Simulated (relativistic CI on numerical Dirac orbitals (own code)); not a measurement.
**Slater and spin-orbit integrals, No⁸⁺**

Computed by Dirac-Coulomb-Breit CI, orbitals from a KLI potential per configuration, model QED (radiative potential, 1s self-energy scaled to tabulated hydrogen-like ionisation energies), unscaled Slater integrals (own radial code, finite nucleus).

Slater integrals F^k, G^k are unscaled and averaged over j, outside the closed core [Xe] 4f14 5d10; ζ comes from projecting the Hamiltonian with its Breit term on Σ l·s of the shell.

- 5f⁸6s²6p⁶: F^2(5f,5f) = 114280, F^4(5f,5f) = 76082, F^6(5f,5f) = 56443, ζ(5f) = 6520.8 cm⁻¹; <r>(5f) = 0.887, <r^2>(5f) = 0.9129 (bohr units).
- 5f⁹6s²6p⁵: F^2(5f,5f) = 112950, F^4(5f,5f) = 75105, F^6(5f,5f) = 55676, ζ(5f) = 6243.5, F^2(5f,6p) = 74276, G^2(5f,6p) = 41510, G^4(5f,6p) = 32364, ζ(6p) = 129460 cm⁻¹; <r>(5f) = 0.8966, <r^2>(5f) = 0.9339, <r>(6p) = 1.325, <r^2>(6p) = 1.959 (bohr units).
- 5f¹⁰6s6p⁵: F^2(5f,5f) = 112090, F^4(5f,5f) = 74471, F^6(5f,5f) = 55180, ζ(5f) = 6132, G^3(5f,6s) = 54134, F^2(5f,6p) = 73925, G^2(5f,6p) = 41660, G^4(5f,6p) = 32398, G^1(6s,6p) = 98942, ζ(6p) = 125750 cm⁻¹; <r>(5f) = 0.903, <r^2>(5f) = 0.9481, <r>(6s) = 1.131, <r^2>(6s) = 1.421, <r>(6p) = 1.332, <r^2>(6p) = 1.98 (bohr units).

Averages of the first 3 configurations, taken without configuration mixing, which lowers the lowest level and can move excited configurations by several eV; other configurations of the list can lie among them:

```tsv
Configuration	Parity	States	Average energy above the lowest level (eV)
5f⁸6s²6p⁶	even	3003	13.2
5f⁹6s²6p⁵	even	12012	20.9
5f¹⁰6s6p⁵	odd	12012	76.9
```

The calculation behind this took 4.4 s on one thread (processor not recorded).
